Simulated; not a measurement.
Fm2+, configuration [Rn] 5f(up 6, down 6) 7s(up 0, down 0) (spins set by hand, not the high-spin state). Calculated with a radial shooting solver on a logarithmic mesh with Libxc functionals: scalar-relativistic Kohn-Sham, BLYP, spin-polarised, spherical densities, point nucleus.

X-ray form factor f0, the Fourier transform of the density (f0(0) = 98):

sin(theta)/lambda (1/angstrom)  f0 (electrons)
0.05                                    97.043
0.1                                     94.350
0.15                                    90.378
0.2                                     85.684
0.25                                    80.765
0.3                                     75.968
0.4                                     67.402
0.5                                     60.385
0.6                                     54.636
0.8                                     45.739
1                                       39.159
1.25                                    32.913
1.5                                     27.892
2                                       20.256

Timing: the calculation behind this needed 0.53 s on one thread (processor not recorded).
